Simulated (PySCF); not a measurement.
Al(F)2(OH)(AsH3) (AlAsF₂H₄O), SMILES [AsH3].[Al]([F])([OH])[F] (of its parts, which are bonded in the computed structure), neutral, multiplicity 1. Atoms are numbered in the order given.

```xyz
9

Al    -0.0278     0.5649     0.9890
F      1.5280     0.3214     1.5577
F     -1.2164    -0.2897     1.8015
O     -0.4233     2.0273     0.2008
H     -0.5186     2.9008     0.5820
As     0.0400    -0.7157    -1.2047
H      0.3403    -2.1869    -1.2526
H      1.0146    -0.2401    -2.2422
H     -1.2137    -0.7019    -2.0295
```
Charge 0, spin multiplicity 1.

Coordinates come from a ωB97X-D3(BJ)/def2-SVP optimisation. A frequency run showed that this geometry is not a minimum. The structure was generated by enumeration; whether it is a known compound was not checked. The values are those of a single conformer.

Two levels are set side by side: PBE/pcSseg-1 (PySCF) and PBE0/pcSseg-1 (PySCF). GIAO shifts against AsH3 (⁷⁵As), CFCl3 (¹⁹F), H2O (¹⁷O), TMS (¹H) at the same level; non-relativistic, no solvent, atoms listed together averaged. Differences are taken from unrounded values.

```tsv
quantity	PBE0
δ(¹⁷O) of O4 (ppm)	21.5
δ(¹H) of H5 (ppm)	1.41
δ(⁷⁵As) of As6 (ppm)	122.3
```

**Question.** What does PBE give, and how far is it from PBE0? (The exact figures need the calculation; the answer reports its results.)

**Answer.** 
```tsv
quantity	PBE	PBE minus PBE0
δ(¹⁷O) of O4 (ppm)	29.1	7.6
δ(¹H) of H5 (ppm)	1.38	-0.04
δ(⁷⁵As) of As6 (ppm)	123.3	1.1
```

Rough cost on one machine, each run with all the roots and properties that it gave: PBE0 against PBE within a factor of 2.
